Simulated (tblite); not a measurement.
What does the GFN2-xTB structure of `C#C/C=C(\COC)[C@H](F)Cl` look like in three dimensions?

```
atom  x, y, z in Å
C1     2.4035   -2.3267    1.0712
C2     2.0525   -1.5475    0.2263
C3     1.6694   -0.6519   -0.7885
C4     0.6195    0.1716   -0.7067
C5    -0.2712    0.2773    0.4978
O6    -1.6187    0.1598    0.0920
C7    -2.5188    0.2564    1.1658
C8     0.2583    1.0937   -1.8228
F9     0.8449    0.7523   -2.9970
Cl10   0.8048    2.7652   -1.4167
H11    2.7093   -3.0060    1.8100
H12    2.2844   -0.6633   -1.6793
H13   -0.1134    1.2556    0.9844
H14   -0.0126   -0.5112    1.2193
H15   -2.3387   -0.5309    1.9079
H16   -2.4433    1.2323    1.6614
H17   -3.5147    0.1388    0.7447
H18   -0.8240    1.1409   -1.9813
```

Any rigid rotation of these coordinates is as good. Atoms count from 1 in this order. Of the pairs four or more bonds apart, C2···H14 is among the closest relative to their van der Waals radii: 2.51 Å, 87 % of the sum of Bondi's values. The 5 C–C bonds span 1.202 Å (C1≡C2, drawn triple) to 1.502 Å (C4–C5, drawn single), a spread of 0.300 Å.

Bonds between heavy atoms (Å): C1≡C2 1.202, C2–C3 1.407, C3=C4 1.337, C4–C5 1.502, C5–O6 1.412, O6–C7 1.405, C4–C8 1.492, C8–F9 1.356, C8–Cl10 1.805.

Structure optimised with GFN2-xTB, isolated species.

Point group: C1 (no symmetry element, even within 0.4 Å). Its GFN2-xTB frequencies are all real (lowest 32 cm⁻¹). The numbers are those of one conformer (C3–C4–C5–O6 -129°, C4–C5–O6–C7 180°, C3–C4–C8–F9 17°).

These are computed values.

Wall-clock times with 18 atoms in the input: GFN2-xTB geometry optimisation, 0.83 s; GFN2-xTB harmonic vibrations run, 1.4 s. They ran on one thread of Arm Neoverse N1. Each time covers all that its run computed. The hosts were shared with other jobs.
